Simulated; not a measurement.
Consider the formal exchange of groups at a C–B bond: `C=C(F)BS` + CH₃SH → `C=C(F)CS` + `BS`.

Gas-phase electronic energies from the program, PBE0-D4/def2-TZVP geometries. CCSD(T)/CBS is the MP2 limit (def2-TZVPP, def2-QZVPP) plus CCSD(T) − MP2 in def2-TZVPP, frozen cores. This one scheme is used for every species. Functionals use def2-TZVPP. One conformer a species, not always the lowest.

`C=C(F)BS`:

Z-matrix (Å, degrees):
```
C
C 1 1.330
H 1 1.081 2 119.1
H 1 1.084 2 122.0 3 180.0
F 2 1.352 1 118.3 3 180.0
B 2 1.543 1 124.4 3 0.0
S 6 1.775 2 118.9 1 180.0
H 6 1.190 2 119.7 1 -0.0
H 7 1.343 6 97.2 2 180.0
```

CH₃SH:

Z-matrix (Å, degrees):
```
C
S 1 1.806
H 1 1.089 2 111.5
H 1 1.089 2 111.5 3 -123.8
H 1 1.090 2 106.2 3 118.1
H 2 1.342 1 97.1 3 61.9
```

`C=C(F)CS`:

Z-matrix (Å, degrees):
```
C
S 1 1.819
C 1 1.481 2 113.4
H 1 1.089 2 105.7 3 120.2
H 1 1.092 2 109.2 3 -123.6
H 2 1.342 1 96.2 3 63.2
F 3 1.345 1 112.0 2 -66.4
C 3 1.320 1 128.0 2 114.1
H 8 1.082 3 121.0 1 179.7
H 8 1.081 3 119.9 1 -0.6
```

`BS`:

Cartesian coordinates in Å:
```
B -0.121 0.382 -0.419
S 0.050 -1.245 0.243
H -0.470 0.446 -1.556
H 0.101 1.348 0.241
H 0.440 -0.931 1.491
```

| level | ΔE (kcal/mol) |
| --- | --- |
| CAM-B3LYP | 10.7 |
| CCSD/CBS(def2) | 10.2 |

**Question.** What does CCSD(T)/CBS give? (Best estimate.)

**Answer.** The calculation gave: +10.3 kcal/mol. The listed levels differ from it by 0.4, -0.1 kcal/mol.

Largest T1 diagnostic among the species: 0.015.

At CCSD(T), def2-SVP lies −1.8 kcal/mol from the extrapolated value and def2-TZVPP −0.3 kcal/mol. From BLYP to BHLYP (50 % exact exchange), in def2-TZVPP and without D4, ΔE moves by −1.2 kcal/mol. Leaving LDA and LC-ωPBE aside and taking each functional with its dispersion term where it has one, the values, not all of them listed here, spread over 1.7 kcal/mol, from ωB97X-V to B97M-V. LDA lies −1.3 kcal/mol from PBE without D4.

CCSD(T)/CBS has its own doubt, a few kJ/mol and more with outer-core shells, so smaller differences from it don't rank the levels.

Wall-clock times of runs on species here (5 to 10 atoms): PBE0-D4/def2-TZVPP single point (4 runs), 0.35 to 4.3 s each; LC-wPBE/def2-TZVPP single point (3 runs), 0.4 to 3.8 s each; B97M-V/def2-TZVPP single point (4 runs), 0.9 to 12 s each; CCSD(T)/def2-QZVPP single point (2 runs), 12 to 14 s each; MP2/def2-QZVPP single point (2 runs), 20 to 33 s each; PBE0-D4/def2-TZVP vibrational analysis (4 runs), 7.5 s to 2.9 min each. They ran on 2 to 4 threads of various AMD EPYC, Arm Neoverse and Intel Xeon processors (where recorded). Some hosts were shared, so the times are rough. The program was a development build.
